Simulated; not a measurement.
## Abstraction of F: SnHF3 + SiH(SiH2)F2 → SnHF2 + Si2H3F3

Species: SnHF3 `[F][SnH]([F])[F]`, singlet; SiH(SiH2)F2, doublet; SnHF2 `[F][SnH][F]`, doublet; Si2H3F3 `F[SiH2][SiH](F)F`, singlet. A radical takes F: the energy is the difference in strength between the Sn–F bond broken and the Si–F bond made.

Shapes, held fixed at every level: PBE0-D4/def2-TZVP. Flexible molecules stand in one conformer, not always the lowest. Programs: an electronic-structure code. Electronic energies: no zero-point or thermal term.

```tsv
level	kind	ΔE (kJ/mol)	less CCSD(T)/def2-TZVPP	core time (sum over the molecules)
HF/def2-TZVPP	Hartree–Fock	-129.7	-8.1	–
r2SCAN-D4/def2-TZVPP	meta-GGA	-125.1	-3.5	56 s
PBE0-D4/def2-TZVPP	global hybrid	-124.5	-2.9	33 s
wB97X-V/def2-TZVPP	range-separated hybrid	-126.7	-5.1	94 s
B2PLYP/def2-TZVPP	double hybrid	-133.8	-12.2	54 s
CCSD/def2-TZVPP	coupled cluster or CI	-124.0	-2.4	–
CCSD(T)/def2-TZVPP	coupled cluster or CI	-121.6	0.0	18 min
```

The highest level, CCSD(T)/def2-TZVPP, gives ΔE = -121.6 kJ/mol; the levels span -133.8 to -121.6. The column of differences is taken from that level and isn't an error. No measured value is set beside it here. Open shells run unrestricted. For atoms past krypton def2 sets carry core potentials with scalar relativity. Outer-core shells of Sn are correlated, in sets that cover them unevenly. Core time is wall time times threads, on shared x86 and Arm servers, and rough.

Run times: 23 timed runs behind this (inputs of 4 to 8 atoms) needed 1.5 s to 2.3 min of wall time each (median 4.8 s), on 2 to 4 threads of AMD EPYC 7R13 or Arm Neoverse V2 (where recorded), plus one NVIDIA H100 GPU for 2 of the runs. Some hosts and some GPUs were shared, so the times are rough. The program was a development build.
